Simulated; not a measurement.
Consider the redistribution: `[CH3][Ga]([NH2])[NH2]` + `F[B]1[CH2][AlH]1` → `[NH2][Ga]([NH2])[F]` + `C[B]1[CH2][AlH]1`.

Computed with an electronic-structure code on PBE0-D4/def2-TZVP structures; ΔE is electronic, products minus reactants. CBS: MP2 limit from def2 TZ/QZ plus the TZ coupled-cluster correction, frozen cores. Functionals use def2-TZVPP. B3LYP here is the variant with VWN-RPA as its local correlation; programs differ in this. For Ga outer-core shells are correlated without core-valence functions, which leaves a few kJ/mol of doubt a bond. Scalar relativity is left out up to krypton. Each species was taken in one conformer, which may not be the lowest. Close contacts that the SMILES don't draw, and that count in the energies: H···Al 1.99 Å in `F[B]1[CH2][AlH]1`; H···Al 1.95 Å in `C[B]1[CH2][AlH]1`.

```csv
level,ΔE (kcal/mol)
revPBE-D4,0.4
B3LYP-D4,1.1
```

Q: What does CCSD(T)/CBS give? (Estimate.)

A: The calculation gave: +0.8 kcal/mol. The listed levels differ from it by -0.4, 0.3 kcal/mol.

Largest T1 diagnostic among the species: 0.014.

Leaving LDA and LC-ωPBE aside and taking each functional with its dispersion term where it has one, the values, not all of them listed here, spread over 1.7 kcal/mol, from PBE-QIDH to BLYP-D4. LDA lies +1.5 kcal/mol from PBE without D4. At CCSD(T), def2-SVP lies −2.3 kcal/mol from the extrapolated value and def2-TZVPP −1.0 kcal/mol.

CCSD(T)/CBS has its own doubt, a few kJ/mol and more with outer-core shells, so smaller differences from it don't rank the levels.

Wall times of runs on species here (7 to 11 atoms): BLYP-D4/def2-TZVPP single point (4 runs), 1.4 to 2.9 s each; PBE0-D4/def2-TZVPP single point (4 runs), 1.9 to 3.3 s each; CCSD(T)/def2-SVP single point (4 runs), 1.3 to 5 s each; PBE0-D4/def2-TZVP vibrational analysis (4 runs), 57 s to 2.8 min each. They ran on 2 to 4 threads of various Arm Neoverse and Intel Xeon processors (where recorded). Some hosts were shared, and the program was a development build.
